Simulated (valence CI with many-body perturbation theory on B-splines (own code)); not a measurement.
Forbidden lines of Cm VI

Computed by relativistic CI+MBPT: five valence electrons over a frozen Dirac-Fock core [Rn], radial functions for each j: 7 s, 7 p, 7 d, 7 f, 4 g, 2 h, with the one-electron correlation potential Σ1 (screened to all orders), the two-electron term Σ2, the three-electron term Σ3, Breit, model QED; the open f shell's mean field enters the energy denominators; selected single and double excitations, second order for the rest, scaled by the run's own slope (own B-spline code, finite nucleus).

Against measured spectra of neutral and singly charged lanthanides and actinides this method errs by a few hundred cm⁻¹ within a configuration and by up to about 5,000 between configurations. No measured levels were compared; by estimate terms of the open shell hold to a few per cent of their energy, and close levels can change places. Core correlation moves these levels by up to 4000 cm⁻¹, and in measured spectra 5 to 20 % of such shifts remained as error; rates that hang on mixing are uncertain with them. Not all symmetries were solved, so the list stops early. Among the levels kept, up to 730 cm⁻¹ of a level comes from second order outside the variational space, and about a tenth of that is noise between levels of different J, which matters for small intervals. Only levels of the ground parity were solved; by the run's estimate the other parity begins above the list, which can be wrong where configurations are misplaced.

Lines 1 to 50 of 59 in falling wavelength, among levels below 3.508 eV, chosen from the decays that carry over 1 % of a level's rate. Wavelengths and rates use the calculated energies, so an error of 2000 cm⁻¹ moves a line at 33670 Å by 67 % and its rate by three times that or more. Electric multipoles are in the length gauge, E1 and E2 with the static RPA response of the core. S is in atomic units (e²a₀⁴ for E2 and M2, e²a₀⁶ for E3), for M1 in squared Bohr magnetons. Weak lines are less certain than strong ones. Lines between different terms over intervals too small for the method are left out, as are lines whose strength nearly cancels. Intervals below about 2000 cm⁻¹, as at the head of this list, are uncertain by tens of per cent. The highest levels of a list are the least certain.

Names give the largest LS component (configuration and term), which can be under half, so a name can repeat, a term be missing and a line seem to break the LS rules; names also repeat where a configuration has a term twice. Letters in brackets count levels of one name in rising energy.

```csv
λ vac (Å),Upper,Lower,Type,A (s⁻¹),S (a.u.)
2.371e+05,5f5 6F°_1/2,5f5 6F°_3/2,M1,9.33e-03,9.23e+00
78420,5f5 6H°_15/2,5f5 6H°_13/2,M1,5.12e-02,1.47e+01
35430,5f5 6H°_13/2,5f5 6H°_11/2,M1,1.34e+00,3.09e+01
33670,5f5 6P°_3/2,5f5 4P°_5/2,M1,6.07e-01,3.43e+00
29050,5f5 4F°_3/2,5f5 6F°_5/2 [b],M1,9.26e-01,3.37e+00
28050,5f5 6F°_11/2,5f5 6F°_9/2,M1,1.26e+00,1.23e+01
28010,5f5 6H°_11/2,5f5 6H°_9/2,M1,3.74e+00,3.66e+01
27930,5f5 6P°_3/2,5f5 4F°_3/2,M1,2.46e-01,7.93e-01
25900,5f5 6F°_5/2 [a],5f5 6H°_7/2,M1,2.29e-01,8.87e-01
25010,5f5 6F°_9/2,5f5 6F°_7/2,M1,3.05e+00,1.77e+01
24980,5f5 6F°_7/2,5f5 6H°_9/2,M1,1.81e-01,8.38e-01
24670,5f5 4P°_5/2,5f5 6F°_5/2 [b],M1,1.37e+00,4.57e+00
22570,5f5 6F°_9/2,5f5 6H°_11/2,M1,9.61e-02,4.10e-01
22360,5f5 6H°_9/2,5f5 6H°_7/2,M1,7.87e+00,3.26e+01
21670,5f5 6F°_7/2,5f5 6F°_5/2 [a],M1,5.34e+00,1.61e+01
19330,5f5 6F°_11/2,5f5 6H°_13/2,M1,6.79e-02,2.18e-01
19180,5f5 4M°_15/2,5f5 6H°_15/2,M1,6.88e+00,2.88e+01
18560,5f5 6H°_7/2,5f5 6H°_5/2,M1,1.05e+01,1.99e+01
17620,5f5 6F°_5/2 [b],5f5 6F°_7/2,M1,2.46e+00,2.99e+00
16230,5f5 4I°_9/2,5f5 6F°_9/2,M1,6.65e-01,1.05e+00
15410,5f5 4M°_15/2,5f5 6H°_13/2,M1,2.71e+00,5.89e+00
15370,5f5 4G°_7/2,5f5 6F°_5/2 [b],M1,7.98e+00,8.60e+00
14240,5f5 6P°_3/2,5f5 6F°_5/2 [b],M1,1.02e+00,4.36e-01
12780,5f5 4L°_13/2,5f5 6H°_13/2,M1,8.85e+00,9.59e+00
12500,5f5 6F°_9/2,5f5 6H°_9/2,M1,3.64e-01,2.64e-01
12220,5f5 4G°_7/2,5f5 6F°_9/2,M1,2.50e+00,1.35e+00
11800,5f5 6F°_7/2,5f5 6H°_7/2,M1,2.41e+00,1.17e+00
10810,5f5 6F°_5/2 [a],5f5 6H°_5/2,M1,1.08e+01,3.04e+00
10500,5f5 6F°_3/2,5f5 6H°_5/2,M1,3.93e+00,6.74e-01
10280,5f5 4P°_5/2,5f5 6F°_7/2,M1,3.56e+00,8.59e-01
10050,5f5 6F°_1/2,5f5 6H°_5/2,E2,8.02e-04,1.47e-01
9986,5f5 6F°_5/2 [b],5f5 6F°_3/2,M1,2.01e+01,4.45e+00
9844,5f5 4I°_9/2,5f5 6F°_7/2,M1,8.19e-01,2.89e-01
9717,5f5 6F°_5/2 [b],5f5 6F°_5/2 [a],M1,9.18e+00,1.87e+00
9393,5f5 4L°_13/2,5f5 6H°_11/2,M1,8.75e+00,3.77e+00
9222,5f5 4K°_11/2,5f5 6H°_11/2,M1,1.02e+01,3.57e+00
8646,5f5 6F°_11/2,5f5 6H°_9/2,M1,6.33e-01,1.82e-01
8209,5f5 4G°_7/2,5f5 6F°_7/2,M1,1.01e+01,1.65e+00
7672,5f5 4F°_3/2,5f5 6F°_1/2,M1,3.42e+01,2.29e+00
7431,5f5 4F°_3/2,5f5 6F°_3/2,M1,1.30e+01,7.94e-01
7281,5f5 4F°_3/2,5f5 6F°_5/2 [a],M1,8.03e-01,4.60e-02
7213,5f5 6F°_7/2,5f5 6H°_5/2,M1,2.39e-01,2.66e-02
7066,5f5 6F°_5/2 [b],5f5 6H°_7/2,M1,2.10e+01,1.65e+00
7061,5f5 4I°_9/2,5f5 6H°_9/2,M1,8.82e+00,1.15e+00
6971,5f5 4P°_5/2,5f5 6F°_5/2 [a],M1,3.09e+01,2.33e+00
6938,5f5 4K°_11/2,5f5 6H°_9/2,M1,2.09e+01,3.10e+00
6179,5f5 4G°_7/2,5f5 6H°_9/2,M1,2.32e+01,1.63e+00
6018,5f5 6P°_3/2,5f5 6F°_1/2,M1,1.34e-01,4.32e-03
5869,5f5 6P°_3/2,5f5 6F°_3/2,M1,7.64e+00,2.29e-01
5776,5f5 6P°_3/2,5f5 6F°_5/2 [a],M1,2.64e-01,7.53e-03
```

Run time: the run behind this took 40 min of wall time on one thread of Intel Xeon at 2.3 GHz. The host was shared with other jobs, which can slow a run.
